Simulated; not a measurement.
A trace of molecular dynamics of CH2AlClS3 (8 atoms, charge 0, multiplicity 1).

Computed with RKS CAM-B3LYP-D4/STO-3G.

```yaml
ensemble: NVT, Langevin thermostat
set_temperature: 300 K
friction: 0.01 /fs
seed: 175128
```

```tsv
time (fs)	T (K)	potential energy less start (eV)
0	262	0.000
8	5794	2.215
16	53410	18.333
24	44818	19.416
32	39356	18.435
40	33034	19.065
48	27420	19.981
56	24016	19.477
64	21162	17.938
72	17166	19.460
80	15978	18.277
88	14230	17.510
96	11684	18.031
104	9945	18.081
112	9265	17.180
120	8287	16.915
128	6795	17.711
136	5960	17.502
144	5586	17.009
152	5046	16.851
160	4528	16.848
```

Task: Can this run be trusted? Judge the integration.

Result: The temperature shot up to 53000 K, far beyond the bath's, so the integration failed: the time step of 4 fs is too long for the fastest motions that this run met, and the later frames carry no physical meaning.

Time of the run: 2.1 min on 1 thread of Arm Neoverse V1, on a shared host, peak memory 0.14 GiB.
